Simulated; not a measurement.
A set of 12 reactions (ligand exchange), with CCSD(T)/CBS values in kJ/mol:

| reaction | ΔE |
| --- | --- |
| `C[Si]N([SiH3])[SiH3]` + HBr → `[SiH3]N([SiH3])[Si]Br` + CH₄ | -156.3 |
| `CN([SiH3])CN` + `CBN[SiH3]` → `CBN([SiH3])[SiH3]` + `CNCN` | 6.2 |
| `O[CH2][GaH][OH]` + H₂S → `[OH][GaH][SH]` + CH₃OH | -121.2 |
| `C[SiH2]C(F)(F)Cl` + `[NH2][ZnH]` → `C[SiH2][NH][ZnH]` + `FC(F)Cl` | -84.9 |
| `[AlH2][NH]P[SiH3]` + `[NH2][SbH2]` → `[SiH3]P[NH][SbH2]` + `[NH2][AlH2]` | -6.9 |
| `BN(C=C)CC` + `C#CS` → `BSC#C` + `C=CNCC` | 95.5 |
| `Cl[SiH2][GeH2][Cl]` + CH₃OH → `CO[SiH2]Cl` + `[Cl][GeH3]` | -91.7 |
| `C[SiH](C)[SeH]` + `[AlH2][SH]` → `C[SiH](C)[S][AlH2]` + H₂Se | -6.1 |
| `O[SiH](O)[SiH2]Cl` + `O[SiH](O)S` → `O[SiH](O)S[SiH2]Cl` + `O[SiH2]O` | -82.3 |
| `FC(F)(F)C[O][Hf]([Cl])([Cl])[Cl]` + H₂S → `[SH][Hf]([Cl])([Cl])[Cl]` + `OCC(F)(F)F` | 55.2 |
| `C[SiH](S)[GaH2]` + HBr → `C[SiH](S)Br` + `[GaH3]` | -84.4 |
| `FB(F)OC(F)(F)F` + `OBCO` → `OBCOB(F)F` + `OC(F)(F)F` | -37.3 |

Program: an electronic-structure code. Geometries: PBE0-D4/def2-TZVP. ΔE: electronic, gas phase. CBS: MP2 limit from def2 TZ/QZ plus the TZ coupled-cluster correction, frozen cores. This one scheme is used for every species. Functionals use def2-TZVPP. B3LYP here is the variant with VWN-RPA as its local correlation; programs differ in this. def2 core potentials past Kr. For Br, Ga, Ge, Hf, Sb, Se outer-core shells are correlated without core-valence functions, which leaves a few kJ/mol of doubt a bond. Scalar relativity is left out up to krypton. One conformer a species, not always the lowest. Close contacts that the SMILES don't draw, and that count in the energies: H···Al 1.93 Å in `C[SiH](C)[S][AlH2]`; Ga···S 2.78 Å in `C[SiH](S)[GaH2]`.

Task: Give the mean, mean absolute and largest difference (level minus CCSD(T)/CBS, kJ/mol) for: r2SCAN-D4, B3LYP-D4, B2PLYP, PBE, PBE0, B3LYP, SCS-MP2/def2-TZVPP, CCSD(T)/def2-TZVPP, HF/def2-QZVPP, MP2/def2-QZVPP, SCS-MP2/def2-QZVPP, HF/CBS(def2), MP2/CBS(def2), CCSD/CBS(def2). (Estimate.)

Result: the program gave:
```
             level  mean  mean absolute  largest
         r2SCAN-D4  -1.9            5.1    -24.6
          B3LYP-D4   2.0            2.8      6.8
            B2PLYP  -0.2            3.0      5.7
               PBE   2.1           10.1    -33.6
              PBE0  -0.5            6.6    -25.5
             B3LYP   2.4            3.9     10.1
SCS-MP2/def2-TZVPP  -2.3            4.3    -10.4
CCSD(T)/def2-TZVPP   1.0            2.4      5.9
     HF/def2-QZVPP  -1.7           15.9     47.0
    MP2/def2-QZVPP  -5.2            5.4    -16.0
SCS-MP2/def2-QZVPP  -3.0            4.1    -12.3
      HF/CBS(def2)  -1.7           15.9     46.9
     MP2/CBS(def2)  -5.5            5.7    -16.6
    CCSD/CBS(def2)   0.7            2.6     10.3
```

The largest T1 diagnostic in the set is 0.016, for `[NH2][ZnH]` (customary mark 0.02).

CCSD(T)/CBS is a level of theory with its own doubt, and the functionals carry their triple-zeta basis error, so these figures describe this set and don't rank the functionals.

Wall-clock times of runs on species here (2 to 16 atoms): PBE0-D4/def2-TZVPP single point (45 runs), 0.25 to 15 s each on 2 to 4 threads, plus one NVIDIA H100 GPU for 4 of the runs; B3LYP-D4/def2-TZVPP single point (45 runs), 0.25 to 22 s each on 2 to 4 threads, plus one NVIDIA H100 GPU for 4 of the runs; MP2/def2-QZVPP single point (33 runs), 4.8 to 61 s each on 2 to 4 threads, plus one NVIDIA H100 GPU for 4 of the runs; PBE0-D4/def2-TZVP relaxation (45 runs), 0.6 s to 3.1 min each on 2 to 4 threads, plus one NVIDIA H100 GPU for 5 of the runs; CCSD(T)/def2-TZVPP single point (43 runs), 0.3 s to 31 min each on 2 to 4 threads, plus one NVIDIA H100 GPU for 5 of the runs; PBE0-D4/def2-TZVP vibrational analysis (42 runs), 1.7 s to 5.8 min each on 2 to 4 threads, plus one NVIDIA H100 GPU for 4 of the runs. They ran on various AMD EPYC, Arm Neoverse and Intel Xeon processors (where recorded). Some hosts and some GPUs were shared, so the times are rough. The program was a development build.
